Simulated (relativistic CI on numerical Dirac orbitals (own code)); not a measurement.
## Forbidden transitions in Sg CIII

These numbers are calculated, not measured: Dirac-Coulomb-Breit CI, orbitals from a KLI potential per configuration, model QED, unscaled Slater integrals (own radial code, finite nucleus).

Configurations in the expansion (outside the closed core 1s2): 2s2, 2s 2p, 2p2, 2p 3s, 2p 3p, 2s 3s, 2s 3p, 2s 3d, 2s 4s, 2s 4p, 2s 4d, 2s 4f, 2s 5s, 2s 5p, 3s2, 2s 5d, 2s 5f, 2s 5g, 3s 3p, 3p2. Levels of other configurations are missing.

```tsv
λ vac (nm)	Lower	Upper	Type	A (s⁻¹)	gf	Branching (%)
0.03069	2s 2p 3P°_0 [2]	2s 5f 3F°_2 [60]	E2	2.21e+13	1.56e-03	2.4
0.03072	2s 2p 3P°_1 [3]	2s 5f 3F°_3 [59]	E2	3.63e+13	3.60e-03	3.9
0.03347	2s 2p 3P°_1 [3]	2s 4f 3F°_3 [41]	E2	4.99e+13	5.87e-03	2.9
0.03371	2s 2p 3P°_1 [3]	2s 4p 3P°_2 [35]	E2	5.62e+12	4.79e-04	2.5
0.03882	2s 2p 3P°_2 [5]	2s 5f 3F°_4 [61]	E2	4.42e+13	8.99e-03	5.2
0.03900	2s 2p 1P°_1 [6]	2s 5f 1F°_3 [64]	E2	3.76e+13	6.00e-03	4.4
0.04090	2s2 1S_0 [1]	2s 3d 1D_2 [26]	E2	1.79e+14	2.24e-02	2.4
0.04221	2s 2p 3P°_0 [2]	2s 3p 3P°_2 [19]	E2	6.72e+12	8.98e-04	6.0
0.04227	2s 2p 3P°_1 [3]	2s 3p 3P°_2 [19]	E2	1.02e+13	1.37e-03	9.1
0.04323	2s 2p 3P°_2 [5]	2s 4f 3F°_4 [43]	E2	6.50e+13	1.64e-02	4.0
0.04346	2s 2p 1P°_1 [6]	2s 4f 1F°_3 [44]	E2	5.51e+13	1.09e-02	3.4
0.05945	2s 2p 3P°_2 [5]	2s 3p 3P°_2 [19]	E2	1.00e+13	2.66e-03	8.9
0.05990	2s 2p 1P°_1 [6]	2s 3p 3P°_2 [19]	E2	4.14e+12	1.11e-03	3.7
0.06766	2s 2p 3P°_2 [5]	2s 3p 3P°_0 [14]	E2	2.44e+13	1.67e-03	85.0
0.06823	2s 2p 1P°_1 [6]	2s 3p 3P°_0 [14]	M1	3.10e+12	2.16e-04	10.8
0.11229	2s 3d 3D_1 [21]	2s 5g 3G_3 [63]	E2	1.05e+13	1.39e-02	2.1
0.11232	2s 3d 3D_2 [22]	2s 5g 3G_4 [62]	E2	1.22e+13	2.07e-02	2.4
0.11787	2s 3d 3D_3 [25]	2s 5g 3G_5 [65]	E2	1.31e+13	3.00e-02	2.7
0.11815	2s 3d 1D_2 [26]	2s 5g 1G_4 [66]	E2	1.20e+13	2.27e-02	2.4
0.14627	2s 2p 3P°_1 [3]	2s 2p 3P°_2 [5]	E2	6.83e+10	1.09e-04	2.7
0.14627	2s 2p 3P°_1 [3]	2s 2p 3P°_2 [5]	M1	2.42e+12	3.88e-03	94.8
```

Terms are leading LS components. Brackets give the number of a level in order of energy, since labels repeat. The list gives strong lines, with weight on those to low levels, among the lowest 66 of 76 levels, so that lines to higher ones, which can be the strongest, are missing. Levels whose partners in the same complex of configurations lie outside the list can be far off, and so can their lines. Rates are taken at the computed energies, electric ones in the length gauge.

At this charge energies of transitions that change n are usually good to better than 1 %, and those within a shell (Δn = 0) to a few per cent.

LS names give the leading component of a level, which can be under half, so a name can repeat, a term be missing and a line seem to break the LS rules.

The calculation behind this took 1.2 s of wall time on one thread (processor not recorded).
